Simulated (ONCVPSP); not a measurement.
**PBE ONCV dataset for Sn (Z = 50), scalar-relativistic all-electron reference.**

tin, optimised norm-conserving Vanderbilt (ONCV), made with ONCVPSP 4.0.1 (PBE, scalar-relativistic). Core [Ar] 3d10, reference 4s2 4p6 4d10 5s2 5p2. Waves: 4s+5s: rc 1.10 bohr, ncon 3, nbas 7, qcut 14.4 1/bohr, 2 projectors; 4p+5p: rc 1.45 bohr, ncon 3, nbas 7, qcut 12.1 1/bohr, 2 projectors; 4d: rc 0.40 bohr, ncon 4, nbas 7, qcut 21.5 1/bohr, 2 projectors, debl 3.4 Ha; f scattering state at 0.44 Ha: rc 1.45 bohr, ncon 4, nbas 8, qcut 7.3 1/bohr, 1 projector. Local part: polynomial inside 0.40 bohr (lpopt 5, dvloc0 0 Ha). Core correction: Teter function, fcfact 4, rcfact 1.35.

All-electron outer shells of the reference configuration (PBE, scalar-relativistic, ld1.x):

```csv
shell,level (eV),outermost node (bohr),outermost maximum (bohr)
3p,-698.81,0.14,0.30
3d,-473.43,–,0.25
4s,-133.93,0.40,0.74
4p,-89.70,0.41,0.79
4d,-25.84,0.39,0.88
5s,-10.55,0.98,2.01
5p,-3.69,1.09,2.55
```

(1) Is a potential produced?

Results:

(1) No. ONCVPSP 4.0.1 stopped with "ERROR pspot: first pseudo wave function has node, program will stop": the optimised pseudo-wave of the first projector has a node, so the radial equation cannot be inverted for a potential. It happened in the s channel.

Cost: the ONCVPSP run behind this lasted 0.16 s of wall time on one thread (processor not recorded).
